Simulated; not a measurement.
Dispersion coefficients C6 (hartree bohr^6) between ground-configuration atoms and ions, from the Casimir-Polder integral (3/pi) of alpha_A(iw) alpha_B(iw). Method: scalar-relativistic Kohn-Sham, LDA (Slater exchange, VWN5 correlation), spin-polarised, spherical densities, finite nucleus; open shells are filled with parallel spins first (spin-orbit coupling, left out, can overturn this in heavy ions); Fermi nuclear charge, rms radius of each element as measured or else 0.836 A^(1/3) + 0.57 fm; computed with a radial shooting solver on a logarithmic mesh with Libxc functionals. Response by self-consistent Sternheimer equations with the Hartree and adiabatic LDA kernel, the relativistic mass of each level held fixed and spin-orbit coupling left out. For heavy and open-shell atoms this level of theory can miss by tens of per cent.

| C6 | Ba+ | Bh2+ | Md | Es3+ | Ga2+ |
|---|---|---|---|---|---|
| Ba+ | 1148 |  |  |  |  |
| Bh2+ | 364.3 | 167.6 |  |  |  |
| Md | 1266 | 425.4 | 1417 |  |  |
| Es3+ | 164.8 | 88.51 | 194.9 | 51.42 |  |
| Ga2+ | 155.0 | 67.39 | 180.1 | 34.62 | 27.38 |

Static polarisabilities (bohr^3): Ba+ ([Xe] 6s1) 110.4, Bh2+ ([Rn] 5f14 6d4 7s1) 19.39, Md ([Rn] 5f13 7s2) 105.2, Es3+ ([Rn] 5f10) 7.254, Ga2+ ([Ar] 3d10 4s1) 8.888. The combination rule 2 Ca Cb / ((alpha_b/alpha_a) Ca + (alpha_a/alpha_b) Cb) gives 137.6 for Es3+-Ba+, against 164.8 from the integral.

Timing: 5 timed runs behind this needed 0.66 to 2.3 s of wall time each (median 1.9 s), on one thread (processor not recorded).
